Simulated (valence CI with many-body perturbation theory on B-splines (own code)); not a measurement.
Values are calculated unless marked as measured or tabulated.
**Energy levels of Cm⁶³⁺**

Level of theory: configuration interaction combined with many-body perturbation theory (CI+MBPT): five valence electrons over a frozen Dirac-Fock core [Ar] 3d10, a basis of 11 s, 11 p, 10 d, 8 f, 5 g, 2 h functions for each j, with the one-electron correlation potential Σ1 (screened to all orders), the two-electron term Σ2, the three-electron term Σ3, Breit, model QED; selected single and double excitations, second order for the rest, scaled by the run's own slope (own B-spline code, finite nucleus).

The last digits are not significant, and no measured levels were compared; by estimate large intervals hold to a few tenths of a per cent, small ones and those within an open d or f shell to about a per cent. Among the levels kept, up to 2000 cm⁻¹ of a level comes from second order outside the variational space, and about a tenth of that is noise between levels of different J, which matters for small intervals.

Levels 91 to 135 of 177, with energies above the lowest level, (4s^2 4p1/2^2 4p3/2) J=3/2. "Leading %" is the weight of the configuration and term that name the level; weights of strongly mixed levels are sums over their largest components and can fall short. In the jj column 3d3/2^4 stands for four electrons in 3d with j = 3/2.

| No. | Configuration | Term | J | E (Ry) | Leading % | g | Leading jj |
| --- | --- | --- | --- | --- | --- | --- | --- |
| 91 | 4s4p²4d² | ⁴F | 5/2 | 80.939 | 21 | 1.199 | 4s 4p1/2^2 4d3/2 4d5/2 (90 %) |
| 92 | 4s4p²4d² | ²G | 9/2 | 81.184 | 18 | 1.157 | 4s 4p1/2^2 4d3/2 4d5/2 (74 %) |
| 93 | 4s4p²4d² | ⁴P | 3/2 | 81.240 | 28 | 1.540 | 4s 4p1/2^2 4d3/2 4d5/2 (96 %) |
| 94 | 4s²4p²4d | ²D | 5/2 | 81.444 | 74 | 1.201 | 4s^2 4p3/2^2 4d5/2 (99 %) |
| 95 | 4s4p²4d² | ²G | 7/2 | 81.732 | 18 | 0.949 | 4s 4p1/2^2 4d3/2 4d5/2 (80 %) |
| 96 | 4s4p²4d² | ²F | 5/2 | 81.953 | 25 | 1.069 | 4s 4p1/2^2 4d3/2 4d5/2 (92 %) |
| 97 | 4s4p²4d² | ²P | 3/2 | 82.098 | 11 | 1.060 | 4s 4p1/2^2 4d3/2 4d5/2 (74 %) |
| 98 | 4s²4p²4d | ²P | 3/2 | 82.237 | 42 | 1.194 | 4s^2 4p3/2^2 4d5/2 (92 %) |
| 99 | 4p⁵ | ²P° | 3/2 | 82.600 | 79 | 1.303 | 4p1/2^2 4p3/2^3 (79 %) |
| 100 | 4s4p²4d² | ²P | 1/2 | 82.603 | 34 | 1.247 | 4s 4p1/2^2 4d3/2 4d5/2 (96 %) |
| 101 | 4s²4p²4d | ²D | 5/2 | 82.629 | 40 | 1.174 | 4s^2 4p3/2^2 4d5/2 (84 %) |
| 102 | 4s4p³4f | ⁴F | 7/2 | 82.650 | 26 | 1.138 | 4s 4p1/2^2 4p3/2 4f5/2 (86 %) |
| 103 | 4s4p³4f | ⁴F | 5/2 | 82.713 | 19 | 1.061 | 4s 4p1/2^2 4p3/2 4f5/2 (78 %) |
| 104 | 4s4p³4f | ⁴D | 1/2 | 82.946 | 58 | -0.044 | 4s 4p1/2^2 4p3/2 4f5/2 (98 %) |
| 105 | 4s4p³4f | ⁴D | 3/2 | 82.950 | 29 | 0.981 | 4s 4p1/2^2 4p3/2 4f5/2 (81 %) |
| 106 | 4s4p³4f | ⁴G | 9/2 | 83.384 | 21 | 1.209 | 4s 4p1/2^2 4p3/2 4f5/2 (60 %) |
| 107 | 4s4p³4f | ²F | 5/2 | 84.041 | 32 | 0.934 | 4s 4p1/2^2 4p3/2 4f5/2 (80 %) |
| 108 | 4s4p³4f | ⁴G | 11/2 | 84.381 | 51 | 1.273 | 4s 4p1/2^2 4p3/2 4f7/2 (98 %) |
| 109 | 4s4p³4f | ²F | 7/2 | 84.455 | 29 | 1.105 | 4s 4p1/2^2 4p3/2 4f7/2 (62 %) |
| 110 | 4s4p³4f | ⁴F | 3/2 | 84.551 | 34 | 0.781 | 4s 4p1/2^2 4p3/2 4f5/2 (90 %) |
| 111 | 4s4p³4d | ⁶D° | 1/2 | 84.613 | 47 | 2.173 | 4s 4p1/2 4p3/2^2 4d3/2 (98 %) |
| 112 | 4s4p³4d | ⁶D° | 3/2 | 84.620 | 35 | 1.297 | 4s 4p1/2 4p3/2^2 4d3/2 (89 %) |
| 113 | 4s4p³4f | ⁴F | 9/2 | 84.727 | 32 | 1.226 | 4s 4p1/2^2 4p3/2 4f7/2 (71 %) |
| 114 | 4s4p³4d | ⁴F° | 5/2 | 84.784 | 37 | 1.221 | 4s 4p1/2 4p3/2^2 4d3/2 (96 %) |
| 115 | 4s4p³4f | ⁴H | 7/2 | 84.908 | 12 | 1.065 | 4s 4p1/2^2 4p3/2 4f5/2 (45 %) |
| 116 | 4s4p³4f | ²F | 5/2 | 85.111 | 32 | 1.067 | 4s 4p1/2^2 4p3/2 4f7/2 (85 %) |
| 117 | 4s4p³4d | ⁴G° | 7/2 | 85.410 | 35 | 1.181 | 4s 4p1/2 4p3/2^2 4d3/2 (97 %) |
| 118 | 4s4p³4f | ²D | 3/2 | 85.666 | 43 | 0.839 | 4s 4p1/2^2 4p3/2 4f7/2 (90 %) |
| 119 | 4s4p³4f | ²F | 7/2 | 86.075 | 31 | 1.100 | 4s 4p1/2^2 4p3/2 4f7/2 (81 %) |
| 120 | 4s4p³4f | ²G | 9/2 | 86.158 | 35 | 1.120 | 4s 4p1/2^2 4p3/2 4f7/2 (92 %) |
| 121 | 4s4p³4d | ²G° | 9/2 | 86.176 | 45 | 1.154 | 4s 4p1/2 4p3/2^2 4d3/2 (97 %) |
| 122 | 4s4p³4d | ⁴F° | 3/2 | 86.477 | 54 | 0.697 | 4s 4p1/2 4p3/2^2 4d3/2 (95 %) |
| 123 | 4s4p³4f | ²D | 5/2 | 86.501 | 29 | 1.204 | 4s 4p1/2^2 4p3/2 4f7/2 (86 %) |
| 124 | 4s4p³4d | ⁴P° | 5/2 | 87.025 | 26 | 1.327 | 4s 4p1/2 4p3/2^2 4d3/2 (95 %) |
| 125 | 4s4p³4d | ⁴D° | 7/2 | 87.136 | 30 | 1.224 | 4s 4p1/2 4p3/2^2 4d3/2 (92 %) |
| 126 | 4s4p³4d | ⁴D° | 1/2 | 87.173 | 66 | 0.527 | 4s 4p1/2 4p3/2^2 4d3/2 (92 %) |
| 127 | 4s4p³4d | ⁴P° | 3/2 | 87.275 | 32 | 1.476 | 4s 4p1/2 4p3/2^2 4d3/2 (96 %) |
| 128 | 4s²4p4d4f | ⁴I | 9/2 | 87.276 | 58 | 0.809 | 4s^2 4p1/2 4d3/2 4f5/2 (99 %) |
| 129 | 4s4p³4d | ²D° | 3/2 | 87.602 | 27 | 0.952 | 4s 4p1/2 4p3/2^2 4d3/2 (97 %) |
| 130 | 4s4p³4d | ²F° | 5/2 | 87.675 | 29 | 1.050 | 4s 4p1/2 4p3/2^2 4d3/2 (97 %) |
| 131 | 4s4p³4d | ²G° | 7/2 | 87.787 | 62 | 1.035 | 4s 4p1/2 4p3/2^2 4d3/2 (96 %) |
| 132 | 4s4p³4d | ²F° | 5/2 | 87.806 | 31 | 1.013 | 4s 4p1/2 4p3/2^2 4d3/2 (96 %) |
| 133 | 4s4p²4d² | ⁴F | 9/2 | 87.882 | 28 | 1.250 | 4s 4p1/2^2 4d5/2^2 (83 %) |
| 134 | 4s²4p4d4f | ⁴G | 5/2 | 88.165 | 42 | 0.785 | 4s^2 4p1/2 4d3/2 4f5/2 (97 %) |
| 135 | 4s4p²4d² | ²D | 5/2 | 88.332 | 21 | 1.316 | 4s 4p1/2^2 4d5/2^2 (87 %) |

Where two levels of one J and parity lie close, their mixing, g and order are uncertain.

A run of the calculation behind this took 5.5 min of wall time on one thread of Arm Neoverse V1. The host was shared with other jobs, which can slow a run.
